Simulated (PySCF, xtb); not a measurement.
B(F)2(Cl)(HOMe) (CH₄BClF₂O), SMILES CO.B(Cl)(F)F (of its parts, which are bonded in the computed structure), neutral, multiplicity 1.

GFN2-xTB (xtb) at its own geometry gives an orbital gap of 8.28 eV and a dipole moment of 6.08 D.

Geometry: B3LYP-D3(BJ)/def2-SVP.

Problem. What does ωB97X/def2-TZVP (PySCF) give? (An estimate is asked for; the answer gives what the named calculation found.)

Solution. gap 13.19 eV (levels -11.06 and 2.13 eV), dipole 5.62 D.
